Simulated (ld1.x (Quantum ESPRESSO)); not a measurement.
# Logarithmic derivatives: At (Z = 85), TM

| Property | Result |
| --- | --- |
| Element | At (Z = 85) |
| Generator | ld1.x (Quantum ESPRESSO) 7.5 |
| Type | norm-conserving Troullier–Martins (Kleinman–Bylander form) |
| Functional | PBE |
| Relativity | scalar-relativistic |
| Frozen core | [Xe] |
| Valence charge | 31 |
| Reference configuration | 4f14 5d10 6s2 6p5 |
| Partial waves | 6s (bound): rc 1.35 bohr; 6p (bound): rc 1.65 bohr; 5d (bound): rc 1.50 bohr; 4f (bound): rc 0.60 bohr |
| Local potential | all-electron potential smoothed inside 0.65 bohr (lloc = -1) |
| Core correction | Bessel-smoothed model core inside 0.24 bohr |

The phase is arctan(r·u′/u) with u = r·R(r), unwrapped; energies in Ry, scanned from -16 to 5 Ry. A pole is an energy at which the radial function vanishes at the test radius. The pseudo phase is shifted by a multiple of π to meet the all-electron one at the reference energy, and phase errors are pseudo minus all-electron; the curves can meet again beyond the range given. Levels narrower than the energy grid can be missing from the lists of poles.

Question: For each channel, where are the poles, and over which energies does the pseudopotential scatter like the atom?

Answer:

| channel | radius (bohr) | reference energy (Ry) | poles, all-electron | poles, pseudo | unbroken range about the reference energy with phases within 0.05 rad | phase error 1 Ry above the reference energy (rad) |
| --- | --- | --- | --- | --- | --- | --- |
| s | 1.80 | -1.42 | -13.64, 4.25 | 3.35 | -13.3 to 4.0 | -0.006 |
| p | 1.80 | -0.49 | -8.37 | -3.92 | above -3.2 | +0.012 |
| d | 1.80 | -2.91 | -2.08 | -2.09 | below 1.9 | -0.001 |
| f | 1.80 | -14.29 | 4.72 | 4.89 | below 1.2 | +0.000 |

A Bessel basis up to 400 Ry misses an occupied level by 4.65 Ry, so cutoffs were not judged. Note: ghost states, extra bound levels that the all-electron valence spectrum of the same l lacks: s at -803.4 eV, p at -574.5 eV, s at -224.0 eV, p at -54.8 eV (other channels not judged).

Phases in the f channel:

```
E (Ry)  all-electron  pseudo
-16.00         1.435   1.435
-15.52         1.433   1.433
-15.04         1.431   1.431
-14.56         1.428   1.428
-14.08         1.429   1.429
-13.60         1.425   1.425
-13.12         1.422   1.422
-12.64         1.420   1.420
-12.16         1.417   1.417
-11.68         1.414   1.414
-11.20         1.411   1.411
-10.72         1.407   1.407
-10.24         1.404   1.404
 -9.76         1.400   1.400
 -9.28         1.396   1.396
 -8.80         1.392   1.392
 -8.32         1.387   1.387
 -7.84         1.382   1.382
 -7.36         1.376   1.376
 -6.88         1.370   1.370
 -6.40         1.363   1.363
 -5.92         1.356   1.356
 -5.44         1.348   1.348
 -4.96         1.339   1.339
 -4.48         1.328   1.328
 -4.00         1.316   1.316
 -3.52         1.302   1.302
 -3.04         1.286   1.286
 -2.56         1.266   1.266
 -2.08         1.241   1.242
 -1.60         1.210   1.211
 -1.12         1.170   1.171
 -0.64         1.114   1.116
 -0.16         1.031   1.036
  0.32         0.900   0.910
  0.80         0.664   0.687
  1.28         0.211   0.263
  1.76        -0.455  -0.384
  2.24        -0.951  -0.902
  2.72        -1.213  -1.181
  3.20        -1.358  -1.336
  3.68        -1.450  -1.432
  4.16        -1.514  -1.498
  4.64        -1.563  -1.549
```

The run behind this took 1.7 s (wall time) on one thread (processor not recorded).
